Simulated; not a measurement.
Reactions of ClFGe (`[F][Ge][Cl]`).

Program: an electronic-structure code. Geometries: PBE0-D4/def2-TZVP. ΔE: electronic, gas phase. CCSD(T)/CBS adds triple-zeta CCSD(T) − MP2 to the extrapolated MP2 energy (def2 sets, frozen cores). This one scheme is used for every species. DFT in def2-TZVPP. For Br, Ge, Mg outer-core shells are correlated without core-valence functions, which leaves a few kJ/mol of doubt a bond. Scalar relativity is left out up to krypton. One conformer a species, not always the lowest.

```json
{"reaction": "`[F][Ge][Cl]` + HBr → `[Cl][Ge][Br]` + H–F", "PBE-D4 (eV)": "-0.18", "CCSD/CBS(def2) (eV)": "-0.17"}
{"reaction": "`[F][Ge][Cl]` + `[NH2][Mg][F]` → `[NH2][Ge][F]` + `[F][Mg][Cl]`", "PBE-D4 (eV)": "-0.83", "CCSD/CBS(def2) (eV)": "-0.98"}
{"reaction": "`[F][Ge][Cl]` + `CN([SiH3])[SiH3]` → `[F][Ge][N]([SiH3])[SiH3]` + `CCl`", "PBE-D4 (eV)": "0.31", "CCSD/CBS(def2) (eV)": "0.22"}
{"reaction": "`[F][Ge][Cl]` + `CCCCCO` → `C[CH2][Ge][Cl]` + `OCCCF`", "PBE-D4 (eV)": "1.80", "CCSD/CBS(def2) (eV)": "1.79"}
{"reaction": "`[F][Ge][Cl]` + `CNC` → `C[N](C)[Ge][Cl]` + H–F", "PBE-D4 (eV)": "0.29", "CCSD/CBS(def2) (eV)": "0.26"}
{"reaction": "`[F][Ge][Cl]` + `C=C(F)SC` → `C[S][Ge][F]` + `C=C(F)Cl`", "PBE-D4 (eV)": "0.51", "CCSD/CBS(def2) (eV)": "0.62"}
{"reaction": "`[F][Ge][Cl]` + CH₃SH → `C[S][Ge][F]` + HCl", "PBE-D4 (eV)": "0.20", "CCSD/CBS(def2) (eV)": "0.30"}
{"reaction": "`[F][Ge][Cl]` + H₂O → `[OH][Ge][Cl]` + H–F", "PBE-D4 (eV)": "0.22", "CCSD/CBS(def2) (eV)": "0.19"}
{"reaction": "`[F][Ge][Cl]` + `CN=C(O)O` → `[OH][Ge][F]` + `C/N=C(/O)Cl`", "PBE-D4 (eV)": "0.43", "CCSD/CBS(def2) (eV)": "0.46"}
{"reaction": "`[F][Ge][Cl]` + H₂ → `[Cl][GeH]` + H–F", "PBE-D4 (eV)": "1.27", "CCSD/CBS(def2) (eV)": "1.11"}
```

Problem. Give the CCSD(T)/CBS values in the same order. (Estimate.)

Solution. The program gave: -0.19, -0.95, 0.20, 1.81, 0.19, 0.60, 0.25, 0.18, 0.41, 1.16 eV.

Largest T1 diagnostic: 0.015, for `[OH][Ge][F]`.

Wall-clock times of runs on species here (2 to 18 atoms): PBE-D4/def2-TZVPP single point (27 runs), 0.1 to 8.5 s each on 2 to 8 threads, plus one NVIDIA H100 GPU for one of the runs; PBE0-D4/def2-TZVP vibrational analysis (24 runs), 0.15 s to 8.3 min each on 2 to 8 threads. They ran on various AMD EPYC, Arm Neoverse and Intel Xeon processors (where recorded). Some hosts and some GPUs were shared, and the program was a development build.
